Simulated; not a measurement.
C₃H₉FGe, SMILES `[CH3][Ge]([CH3])([CH3])[F]`, relaxed with RKS PBE-D4/def2-SVP in the Gaussian-basis code of the program from a rough embedded geometry. The force threshold is 0.03 eV/Å; the program also tests the step.

Charge 0, multiplicity 1.

Start:

```xyz
14

C    -0.808   -0.773    1.391
Ge   -0.143   -0.355   -0.334
C    -0.811    1.373   -0.827
C     1.804   -0.285   -0.334
F    -0.645   -1.557   -1.521
H    -1.968   -0.854    1.366
H    -0.519   -0.053    2.133
H    -0.469   -1.818    1.666
H    -1.956    1.403   -0.891
H    -0.423    1.687   -1.846
H    -0.498    2.163   -0.090
H     2.108    0.464    0.467
H     2.176   -0.085   -1.233
H     2.153   -1.311    0.055
```

| step | energy (eV) | largest force (eV/Å) | largest move (Å) |
| --- | --- | --- | --- |
| 1 | -62466.9148 | 6.312 | 0.000 |
| 2 | -62467.4279 | 1.617 | 0.103 |
| 3 | -62467.4838 | 0.150 | 0.064 |
| 4 | -62467.4856 | 0.040 | 0.015 |
| 5 | -62467.4859 | 0.010 | 0.008 |

End:

```xyz
14

C    -0.874   -0.847    1.442
Ge   -0.119   -0.271   -0.269
C    -0.844    1.440   -0.883
C     1.838   -0.319   -0.287
F    -0.645   -1.478   -1.464
H    -1.979   -0.887    1.383
H    -0.589   -0.139    2.245
H    -0.498   -1.854    1.710
H    -1.949    1.392   -0.941
H    -0.447    1.691   -1.886
H    -0.563    2.250   -0.180
H     2.245    0.422    0.431
H     2.222   -0.077   -1.298
H     2.202   -1.324    0.000
```

Hardware: 4 threads of an Arm Neoverse V2 on a shared host. Wall time 8.5 s, peak host memory 0.19 GiB.
